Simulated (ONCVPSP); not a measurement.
Pu: ONCV pseudisation with LDA (Perdew-Wang 92), scalar-relativistic reference atom.

ONCVPSP 4.0.1 input, shortened (lines: element, Z, core and valence counts, functional; n l f; lmax; l rc ep ncon nbas qcut; lloc lpopt rc5 dvloc0; l nproj debl; icmod fcfact rcfact), LDA (Perdew-Wang 92), scalar-relativistic:

```
  Pu 94.00   13    5  -001012      upf
    1    0    2.00
    2    0    2.00
    2    1    6.00
    3    0    2.00
    3    1    6.00
    3    2   10.00
    4    0    2.00
    4    1    6.00
    4    2   10.00
    4    3   14.00
    5    0    2.00
    5    1    6.00
    5    2   10.00
    5    3    6.00
    6    0    2.00
    6    1    6.00
    7    0    1.00
    7    1    1.00
    3
    0    1.90    0.00    3    8    5.50
    1    3.05    0.00    4    7    4.30
    2    2.80    0.32    4    8    3.20
    3    1.65    0.00    4    9    9.90
    4    4    1.45    4.00
    0    2    3.20
    1    2    2.50
    2    2    2.80
    3    3    2.40
    4    0.30    0.00
```

In the d channel the program set the typed energies aside and used 0.050, 2.850 Ha.

Poles of the logarithmic derivatives, all-electron (AE) and pseudo (PS). s: poles at -1.1 (AE) and -1.1 (PS) Ha. p: poles at -0.8, 1.8 (AE) and -0.8, 1.8, 4.2 (PS) Ha. d: poles at 0.6, 4.0 (AE) and 0.6, 4.0 (PS) Ha. f: poles at 0.7 (AE) and 0.7 (PS) Ha. Test radii: s 1.93, p 3.10, d 2.85, f 1.67 bohr.

* Cutoffs needed: 40 Ha and 44 Ha (the cutoffs (Ha) at which the residual kinetic energy of the hardest occupied pseudo-wave falls to 1 and 0.1 mHa per electron)
* Ghost test: no bound ghost flagged; no localised positive-energy state flagged
* Largest excitation error: -11 meV (all-electron minus pseudo) for 5f6 6s2 6p6 7s0 7p0, out of 4 test configurations
* rms error of d²Exc/dni dnj: 4.48 mHa without and 0.46 mHa with the model core

Run time: the ONCVPSP run behind this needed 12 s of wall time on one thread (processor not recorded).
